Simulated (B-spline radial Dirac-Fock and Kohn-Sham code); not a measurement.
## Relativistic shifts of the levels of Db⁹⁰⁺

System: the Db⁹⁰⁺ ion, configuration [Ne] 3s2 3p3 (predicted ground configuration).

Both columns are ΔSCF binding energies of the configuration average from a radial finite-basis atomic code: non-relativistic Hartree-Fock with a point nucleus, and Dirac-Fock with a finite nucleus and the Coulomb interaction alone, averaged over the two j levels with weights 2j+1.

| shell | Hartree-Fock (eV) | Dirac-Fock (eV) | shift (eV) | shift (%) |
| --- | --- | --- | --- | --- |
| 1s | 141870.0 | 171417.2 | +29547.21 | +20.83 |
| 2s | 32362.8 | 41139.1 | +8776.34 | +27.12 |
| 3s | 13599.6 | 16345.5 | +2745.91 | +20.19 |
| 3p | 13382.4 | 14617.1 | +1234.70 | +9.23 |

Relativity binds 1s, 2s, 3s, 3p more strongly, among those listed most of all 2s in relative terms.

Values without a named source are computed, but for edge energies of neutral atoms, which are taken from tables.
